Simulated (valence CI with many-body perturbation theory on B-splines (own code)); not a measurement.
# Forbidden lines of Rg⁶¹⁺

Level of theory: relativistic CI+MBPT: four valence electrons over a frozen Dirac-Fock core [Kr] 4d10, a basis of 7 s, 7 p, 7 d, 7 f, 4 g, 2 h functions for each j, with the one-electron correlation potential Σ1 (screened to all orders), the two-electron term Σ2, the three-electron term Σ3, Breit, model QED; selected single and double excitations, second order for the rest, scaled by the run's own slope (own B-spline code, finite nucleus).

The last digits are not significant, and no measured levels were compared; by estimate large intervals hold to a few tenths of a per cent, small ones and those within an open d or f shell to about a per cent. The list stops below the first excitations out of the core. The start configuration was taken from a lighter ion of the sequence.

Lines 51 to 100 of 120 in falling wavelength, among levels below 2678900 cm⁻¹, chosen from the decays that carry over 1 % of a level's rate. Wavelengths and rates use the calculated energies. Electric multipoles are in the length gauge, E1 and E2 with the static RPA response of the core. Weak lines are less certain than strong ones. Lines between different terms over intervals too small for the method are left out, as are lines whose strength nearly cancels. Branching is blank where the lifetime is uncertain.

Levels are named by their leading jj configuration (3d3/2^4 stands for four electrons in 3d with j = 3/2), which in mixed levels can hold well under half, so a name can repeat and another be missing. Letters in brackets count levels of one name in rising energy.

```tsv
λ vac (nm)	Upper	Lower	Type	A (s⁻¹)	Branch %
32.65	(4f5/2^2 4f7/2^2) J=7 [a]	(4f5/2^3 4f7/2) J=6 [a]	M1	4.99e+05	60.0
32.58	(4f5/2^2 4f7/2^2) J=4 [b]	(4f5/2^3 4f7/2) J=5 [b]	M1	5.22e+04	6.7
32.48	(4f5/2^2 4f7/2^2) J=8 [a]	(4f5/2^3 4f7/2) J=8	M1	5.14e+05	68.1
32.41	(4f5/2^3 4f7/2) J=2 [a]	(4f5/2^4) J=2	M1	3.84e+05	99.9
32.04	(4f5/2^2 4f7/2^2) J=8 [a]	(4f5/2^3 4f7/2) J=7	M1	2.41e+05	31.9
31.84	(4f5/2^2 4f7/2^2) J=2 [a]	(4f5/2^3 4f7/2) J=3 [b]	M1	2.74e+05	21.7
31.79	(4f5/2^2 4f7/2^2) J=1 [a]	(4f5/2^3 4f7/2) J=2 [b]	M1	4.15e+05	49.5
31.55	(4f5/2^3 4f7/2) J=3 [b]	(4f5/2^4) J=2	M1	8.48e+05	95.7
31.55	(4f5/2^2 4f7/2^2) J=4 [a]	(4f5/2^3 4f7/2) J=3 [a]	M1	3.51e+05	22.7
31.53	(4f5/2^2 4f7/2^2) J=2 [b]	(4f5/2^3 4f7/2) J=2 [b]	M1	6.49e+05	61.5
31.49	(4f5/2^2 4f7/2^2) J=6 [b]	(4f5/2^3 4f7/2) J=5 [b]	M1	1.98e+05	42.0
31.40	(4f5/2^2 4f7/2^2) J=3 [a]	(4f5/2^3 4f7/2) J=3 [b]	M1	4.86e+04	4.1
31.37	(4f5/2^2 4f7/2^2) J=5 [b]	(4f5/2^3 4f7/2) J=5 [b]	M1	3.24e+05	57.4
31.09	(4f5/2^2 4f7/2^2) J=4 [c]	(4f5/2^3 4f7/2) J=5 [b]	M1	2.45e+04	2.1
30.60	(4f5/2^2 4f7/2^2) J=2 [a]	(4f5/2^3 4f7/2) J=3 [a]	M1	2.29e+05	18.1
30.59	(4f5/2^2 4f7/2^2) J=3 [a]	(4f5/2^3 4f7/2) J=2 [a]	M1	6.70e+05	56.9
30.54	(4f5/2^2 4f7/2^2) J=5 [a]	(4f5/2^3 4f7/2) J=6 [a]	M1	4.14e+04	3.5
30.38	(4f5/2^2 4f7/2^2) J=6 [a]	(4f5/2^3 4f7/2) J=5 [a]	M1	1.43e+06	91.2
30.23	(4f5/2^3 4f7/2) J=4 [a]	(4f5/2^4) J=4	M1	6.74e+05	99.9
30.19	(4f5/2^2 4f7/2^2) J=3 [a]	(4f5/2^3 4f7/2) J=3 [a]	M1	3.43e+05	29.1
30.06	(4f5/2^3 4f7/2) J=2 [b]	(4f5/2^4) J=2	M1	1.35e+05	99.7
30.04	(4f5/2^2 4f7/2^2) J=2 [b]	(4f5/2^3 4f7/2) J=3 [b]	M1	9.53e+04	9.0
29.31	(4f5/2^2 4f7/2^2) J=2 [b]	(4f5/2^3 4f7/2) J=2 [a]	M1	3.06e+05	29.0
29.24	(4f5/2^2 4f7/2^2) J=2 [c]	(4f5/2^3 4f7/2) J=2 [b]	M1	7.90e+04	6.9
29.19	(4f5/2^2 4f7/2^2) J=2 [a]	(4f5/2^3 4f7/2) J=1 [a]	M1	7.46e+05	59.0
29.04	(4f5/2^2 4f7/2^2) J=9	(4f5/2^3 4f7/2) J=8	M1	5.32e+05	99.9
29.03	(4f5/2^2 4f7/2^2) J=4 [b]	(4f5/2^3 4f7/2) J=3 [b]	M1	3.61e+05	46.2
28.68	(4f5/2^2 4f7/2^2) J=4 [a]	(4f5/2^3 4f7/2) J=4 [a]	M1	9.09e+05	58.9
28.60	(4f5/2^2 4f7/2^2) J=5 [a]	(4f5/2^3 4f7/2) J=4 [a]	M1	7.42e+05	62.5
28.48	(4f5/2^2 4f7/2^2) J=3 [b]	(4f5/2^3 4f7/2) J=2 [b]	M1	1.21e+05	22.1
28.47	(4f5/2^2 4f7/2^2) J=8 [b]	(4f5/2^3 4f7/2) J=8	M1	3.92e+03	1.5
28.33	(4f5/2^3 4f7/2) J=6 [a]	(4f5/2^4) J=4	E2	4.77e+01	1.8
28.13	(4f5/2^2 4f7/2^2) J=8 [b]	(4f5/2^3 4f7/2) J=7	M1	2.51e+05	97.9
28.00	(4f5/2^2 4f7/2^2) J=4 [b]	(4f5/2^3 4f7/2) J=3 [a]	M1	1.73e+05	22.1
27.96	(4f5/2^2 4f7/2^2) J=2 [c]	(4f5/2^3 4f7/2) J=3 [b]	M1	2.18e+05	19.1
27.87	(4f5/2^2 4f7/2^2) J=1 [a]	(4f5/2^3 4f7/2) J=1 [a]	M1	4.20e+05	50.0
27.85	(4f5/2^2 4f7/2^2) J=4 [c]	(4f5/2^3 4f7/2) J=3 [b]	M1	8.64e+05	74.2
27.59	(4f5/2^3 4f7/2) J=3 [a]	(4f5/2^4) J=4	M1	2.54e+05	92.4
27.55	(4f5/2^2 4f7/2^2) J=3 [a]	(4f5/2^3 4f7/2) J=4 [a]	M1	4.97e+04	4.2
27.32	(4f5/2^2 4f7/2^2) J=2 [c]	(4f5/2^3 4f7/2) J=2 [a]	M1	3.43e+05	30.1
27.26	(4f5/2^2 4f7/2^2) J=3 [b]	(4f5/2^3 4f7/2) J=3 [b]	M1	9.84e+04	18.0
26.99	(4f5/2^2 4f7/2^2) J=2 [c]	(4f5/2^3 4f7/2) J=3 [a]	M1	3.50e+05	30.8
26.96	(4f5/2^2 4f7/2^2) J=6 [b]	(4f5/2^3 4f7/2) J=7	M1	1.72e+04	3.6
26.90	(4f5/2^2 4f7/2^2) J=4 [c]	(4f5/2^3 4f7/2) J=3 [a]	M1	8.57e+04	7.4
26.65	(4f5/2^2 4f7/2^2) J=3 [b]	(4f5/2^3 4f7/2) J=2 [a]	M1	1.19e+05	21.9
26.65	(4f5/2^3 4f7/2) J=3 [b]	(4f5/2^4) J=4	M1	3.81e+04	4.3
26.51	(4f5/2^2 4f7/2^2) J=6 [b]	(4f5/2^3 4f7/2) J=6 [a]	M1	2.22e+05	47.2
26.43	(4f5/2^2 4f7/2^2) J=5 [b]	(4f5/2^3 4f7/2) J=6 [a]	M1	1.96e+05	34.7
26.39	(4f5/2^2 4f7/2^2) J=7 [b]	(4f5/2^3 4f7/2) J=8	M1	1.60e+05	
26.35	(4f5/2^2 4f7/2^2) J=3 [b]	(4f5/2^3 4f7/2) J=3 [a]	M1	3.20e+04	5.8
```

The calculation behind this took 1.9 min (wall time) on one thread of Intel Xeon at 2.3 GHz. The host was shared with other jobs.
